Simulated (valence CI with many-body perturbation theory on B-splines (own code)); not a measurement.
# Missing levels of Ra65+

Calculated by valence CI with perturbative core correlation (CI+MBPT): five valence electrons over a frozen Dirac-Fock core [Ar], a basis of 7 s, 7 p, 8 d, 6 f, 4 g, 1 h functions for each j, with the one-electron correlation potential Σ1, the two-electron term Σ2, the three-electron term Σ3, Breit, model QED; selected CI, second order for the rest, scaled by the run's own slope (own B-spline code, finite nucleus).

No measured spectrum was set against this ion. As an estimate, large intervals hold to a few tenths of a per cent, small ones and those within an open d or f shell to about a per cent. Excitations out of the core, of the other parity, are not computed and may begin above about 316 eV (a cautious bound); beyond it only levels of the ground parity were kept, without lifetimes. Only levels of the ground parity were solved; by the run's estimate the other parity begins above the list, which can be wrong where configurations are misplaced.

```
                      Level  E (eV)
      (3d3/2^4 3d5/2) J=5/2    0.00
(3d3/2^3 3d5/2^2) J=5/2 [a]  146.05
(3d3/2^3 3d5/2^2) J=7/2 [a]  159.46
   (3d3/2^3 3d5/2^2) J=11/2  160.06
(3d3/2^3 3d5/2^2) J=3/2 [a]  162.65
    (3d3/2^3 3d5/2^2) J=9/2       ?
(3d3/2^3 3d5/2^2) J=5/2 [b]  173.76
(3d3/2^3 3d5/2^2) J=7/2 [b]       ?
    (3d3/2^3 3d5/2^2) J=1/2  180.56
(3d3/2^3 3d5/2^2) J=3/2 [b]       ?
(3d3/2^2 3d5/2^3) J=5/2 [a]  304.07
   (3d3/2^2 3d5/2^3) J=11/2       ?
(3d3/2^2 3d5/2^3) J=7/2 [a]  315.14
(3d3/2^2 3d5/2^3) J=9/2 [a]  317.41
   (3d3/2^2 3d5/2^3) J=13/2  320.01
(3d3/2^2 3d5/2^3) J=1/2 [a]  325.34
(3d3/2^2 3d5/2^3) J=3/2 [a]  326.58
(3d3/2^2 3d5/2^3) J=5/2 [b]  327.23
(3d3/2^2 3d5/2^3) J=9/2 [b]       ?
(3d3/2^2 3d5/2^3) J=7/2 [b]       ?
```

Levels are named by their leading jj configuration (3d3/2^4 stands for four electrons in 3d with j = 3/2), which in mixed levels can hold well under half, so a name can repeat and another be missing. Letters in brackets count levels of one name in rising energy.

Problem. The levels stand in rising order. What does the calculation give for the missing energies?

Solution. (3d3/2^3 3d5/2^2) J=9/2 168.16; (3d3/2^3 3d5/2^2) J=7/2 [b] 178.79; (3d3/2^3 3d5/2^2) J=3/2 [b] 203.41; (3d3/2^2 3d5/2^3) J=11/2 314.55; (3d3/2^2 3d5/2^3) J=9/2 [b] 333.40; (3d3/2^2 3d5/2^3) J=7/2 [b] 336.32.

Timing: the calculation behind this took 43 s of wall time on one thread of Intel Xeon at 2.3 GHz. The host was shared with other jobs, which can slow a run.
